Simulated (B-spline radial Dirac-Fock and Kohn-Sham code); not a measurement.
Model: configuration-average Dirac-Fock orbitals. Program: a radial finite-basis atomic code.

Question: This computed X-ray form factor belongs to an atom or ion in its tabulated ground configuration. Which?

```tsv
sin θ/λ (Å⁻¹)	f₀
0.05	12.998
0.1	12.992
0.35	12.903
0.45	12.841
0.5	12.804
0.9	12.388
2.5	9.509
3.5	7.767
5	5.896
```

Answer: Fr⁷⁴⁺, with 13 electrons in [Ne] 3s2 3p1. f₀ tends to the number of electrons as s goes to zero, which the first rows give only roughly, and the rate of fall reflects the nuclear charge, 87.

Question: This computed X-ray form factor belongs to an atom or ion in its tabulated ground configuration. Which?

```tsv
sin θ/λ (Å⁻¹)	f₀
0.12	44.899
0.15	44.300
0.18	43.587
0.28	40.536
0.64	27.198
1.2	16.780
2.77	6.406
5.17	3.278
6.36	2.342
```

Answer: Pr¹³⁺, with 46 electrons in [Kr] 4d10. f₀ tends to the number of electrons as s goes to zero, which the first rows give only roughly, and the rate of fall reflects the nuclear charge, 59.

Question: This computed X-ray form factor belongs to an atom or ion in its tabulated ground configuration. Which?

| sin θ/λ (Å⁻¹) | f₀ |
| --- | --- |
| 0.05 | 43.842 |
| 0.2 | 41.592 |
| 0.25 | 40.341 |
| 0.35 | 37.330 |
| 0.45 | 33.950 |
| 0.5 | 32.231 |
| 0.8 | 23.389 |
| 3 | 5.959 |
| 6 | 2.687 |

Answer: Nd¹⁶⁺, with 44 electrons in [Kr] 4d8. f₀ tends to the number of electrons as s goes to zero, which the first rows give only roughly, and the rate of fall reflects the nuclear charge, 60.
